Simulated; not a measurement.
input.yaml

```yaml
accuracy: low
crystal:
  lattice:
    - [8.81516, 0.0, 0.0]
    - [0.0, 8.81516, 0.0]
    - [0.0, 0.0, 8.81516]
  atoms:
    - { symbol: O, position: [0.6666246, 0.4010426, 0.041503] }
    - { symbol: C, position: [0.7842773, 0.4991652, 0.0409721] }
    - { symbol: O, position: [0.9170858, 0.4634276, 0.039761] }
    - { symbol: H, position: [0.7114679, 0.2992911, 0.0407195] }
    - { symbol: H, position: [0.7409036, 0.6157063, 0.0418056] }
    - { symbol: O, position: [0.3242861, 0.3455744, 0.6534196] }
    - { symbol: C, position: [0.2111566, 0.3524471, 0.7564971] }
    - { symbol: O, position: [0.1954958, 0.4518495, 0.8502555] }
    - { symbol: H, position: [0.3875879, 0.4352408, 0.6712439] }
    - { symbol: H, position: [0.1360681, 0.2543815, 0.7420526] }
    - { symbol: O, position: [1.0411931, 0.7227189, 0.8642004] }
    - { symbol: C, position: [0.9583844, 0.7628817, 0.7417253] }
    - { symbol: O, position: [0.8821101, 0.6769262, 0.6661566] }
    - { symbol: H, position: [1.0259694, 0.6133213, 0.8770578] }
    - { symbol: H, position: [0.9709811, 0.8849368, 0.7215344] }
    - { symbol: O, position: [0.8495975, 0.0308623, 0.5011178] }
    - { symbol: C, position: [0.8091546, 0.0995858, 0.6319304] }
    - { symbol: O, position: [0.7394502, 0.0399034, 0.7343806] }
    - { symbol: H, position: [0.8113374, -0.0733167, 0.5080318] }
    - { symbol: H, position: [0.8491363, 0.2173316, 0.6308366] }
    - { symbol: O, position: [0.5123786, 0.8046358, 0.0211354] }
    - { symbol: C, position: [0.5545425, 0.8451302, 0.1627436] }
    - { symbol: O, position: [0.6619937, 0.7932677, 0.2311636] }
    - { symbol: H, position: [0.5853024, 0.7273919, -0.011734] }
    - { symbol: H, position: [0.4766036, 0.9319139, 0.2058471] }
    - { symbol: S, position: [0.2979114, 0.0962789, 0.0577998] }
    - { symbol: O, position: [0.3126718, -0.0147594, -0.0667623] }
    - { symbol: O, position: [0.2593266, 0.2555815, 0.0232024] }
    - { symbol: S, position: [0.3585437, 0.9440168, 0.5213445] }
    - { symbol: O, position: [0.3875015, 1.0988705, 0.4643809] }
    - { symbol: O, position: [0.3260327, 0.8202506, 0.4132332] }
    - { symbol: S, position: [0.6631326, 0.4754138, 0.3994807] }
    - { symbol: O, position: [0.5861851, 0.3291264, 0.3722381] }
    - { symbol: O, position: [0.5764419, 0.6049219, 0.4609255] }
    - { symbol: S, position: [0.188934, 0.455924, 0.3117525] }
    - { symbol: O, position: [0.0786976, 0.3327975, 0.2843503] }
    - { symbol: O, position: [0.2857548, 0.5104287, 0.1863809] }
    - { symbol: S, position: [0.616952, 0.5351403, 0.7445746] }
    - { symbol: O, position: [0.6514044, 0.6836906, 0.6752281] }
    - { symbol: O, position: [0.5915718, 0.4014915, 0.6468152] }
basis:
  ecutwfc: 420.0
kpoints:
  mp_grid: { grid: [1, 1, 1] }
hamiltonian:
  xc: pbe
  dispersion: d3bj
scf:
  occupations: { method: fermi_dirac, width: 0.05 }
  lower_state_search: "off"
relax:
  f_tol: 0.3
  max_steps: 15
  adjacent_minimum: "off"
output:
  write_density: true
  write_potential: true
  elf: true
  volumetric_format: npy
```

Command:

```bash
$ dft run input.yaml --threads 1 --pin off --max-ram 3072MiB --backend cpu --events-out ev --progress --plain --runs-dir out
```

Hardware: 1 thread of Arm Neoverse V1, on a shared host.

Question: Roughly how long does this run take, and how much memory?

Answer: 2.1 min, with a peak of 0.6 GiB, for 15 ionic steps.
